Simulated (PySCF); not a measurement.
Compound: C₆H₈O.
Structure used (PBE0-D3(BJ)/def2-SVP), in Å, numbered top down from 1:
```
atom  x, y, z in Å
O1    -1.5855    0.6668   -1.1155
C2    -1.3541    1.0682    0.1997
C3    -0.0839    0.4453    0.7950
C4     1.1553    0.6901   -0.0143
C5     1.7094   -0.4899   -0.3580
C6     0.8935   -1.5788    0.1888
C7    -0.1478   -1.0545    0.8695
H8    -1.3981   -0.2787   -1.1654
H9    -2.2065    0.8231    0.8670
H10   -1.2608    2.1662    0.1940
H11    0.0436    0.8620    1.8140
H12    1.5121    1.6838   -0.2880
H13    2.6143   -0.6301   -0.9515
H14    1.1157   -2.6411    0.0697
H15   -0.9264   -1.6046    1.4011
```

The closed-shell ground state was solved at several levels (PySCF, density fitting, gas phase, non-relativistic).

```csv
level,basis functions,total energy (Eh),HOMO (eV),LUMO (eV),gap (eV),dipole (D)
PBE0/pcSseg-1,159,-308.2304,-6.59,-0.90,5.69,1.55
B3LYP/pcJ-1,269,-308.6432,-6.34,-1.09,5.25,1.58
B3LYP/def2-SVPD,207,-308.4246,-6.39,-1.17,5.22,1.67
```

**Question.** What might CAM-B3LYP/pcSseg-2 (364 basis functions) give for the same quantities?

**Answer.** Total energy -308.5902 Eh, HOMO -7.85 eV, LUMO 0.13 eV, gap 7.98 eV, dipole 1.65 D.

**Question.** Over all these levels, which gives the widest orbital gap and which the narrowest?

**Answer.** CAM-B3LYP/pcSseg-2 (range-separated hybrid) has the widest, 7.98 eV, and B3LYP/def2-SVPD (global hybrid, 20 % exact exchange) the narrowest, 5.22 eV. Functional and basis both differ between the two, so the spread mixes both effects.

**Question.** How far do the dipole and the HOMO energy spread over the levels?

**Answer.** The dipole runs from 1.55 to 1.67 D (mean 1.61 D) and the HOMO from -7.85 to -6.34 eV.

One conformer stands for the species.

Wall-clock times with 15 atoms in the input: PBE0/pcSseg-1 NMR shielding, 16 s; B3LYP/pcJ-1 indirect spin-spin coupling, 46 s; TDDFT B3LYP/def2-SVPD, 60 s; CAM-B3LYP/pcSseg-2 NMR shielding, 83 s. They ran on one thread (processor not recorded). The times give a sense of scale, and aren't a controlled comparison.
